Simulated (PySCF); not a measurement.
A mixed set of molecules. Method used: TDDFT B3LYP/def2-SVPD, vertical, gas phase, core orbitals frozen in the response (PySCF). Geometries: PBE0-D3(BJ)/def2-SVP; one conformer of each isolated species. Triplets are in the Tamm–Dancoff approximation. Atoms past krypton carry core potentials; spin–orbit coupling is left out.

Question: Rank by computed lowest singlet excitation energy, lowest first.
A. `Cc1scpc1C(C)C`
B. `O=C[SiH2]S`
C. `CCOB(C)C`
D. `[CH3][Sn]([CH3])([CH3])[Br]`
E. `[H][Cu]<-[N]#CC`
F. `CC[P@@]1(=S)C=CC(C)=C1`
G. `FC(F)C1=CBC=CC=C1`
H. `C[O][Ge@@H]([PH2])[N](C)C`

Answer: F (2.96 eV), B (3.42 eV), E (3.59 eV), G (4.46 eV), A (4.77 eV), H (5.16 eV), D (5.76 eV), C (6.76 eV).

```csv
SMILES,S1 (eV),first f ≥ 0.01 (nm),HOMO (eV),gap (eV),LUMO (eV),T1 (eV),S1 mainly
CC[P@@]1(=S)C=CC(C)=C1,2.96,399,-6.05,3.88,-2.17,2.52,H→L (89%)
O=C[SiH2]S,3.42,215,-7.35,5.06,-2.29,2.76,H-1→L (99%)
[H][Cu]<-[N]#CC,3.59,345,-5.47,4.50,-0.97,3.38,H→L/L+1 (98%)
FC(F)C1=CBC=CC=C1,4.46,278,-7.30,4.78,-2.52,2.84,H→L+1 (69%)
Cc1scpc1C(C)C,4.77,260,-6.42,5.11,-1.32,3.09,H-1→L (83%)
C[O][Ge@@H]([PH2])[N](C)C,5.16,207,-6.17,6.02,-0.15,–,H→L (98%)
[CH3][Sn]([CH3])([CH3])[Br],5.76,215,-7.38,6.74,-0.64,5.33,H-1/H→L (88%)
CCOB(C)C,6.76,175,-7.81,7.96,0.15,6.33,H→L+1 (88%)
```

H and L stand for HOMO and LUMO; a dash means that no computed state gives the value. A slash joins orbitals within 0.01 eV of each other, whose weights are summed (≥ marks a lower bound).

Run times: 8 timed runs behind this (TDDFT B3LYP/def2-SVPD; inputs of 8 to 20 atoms) took 12 s to 16 min of wall time each (median 3.5 min), on one thread of various Arm Neoverse and Intel Xeon processors (where recorded). Some hosts were shared with other jobs.
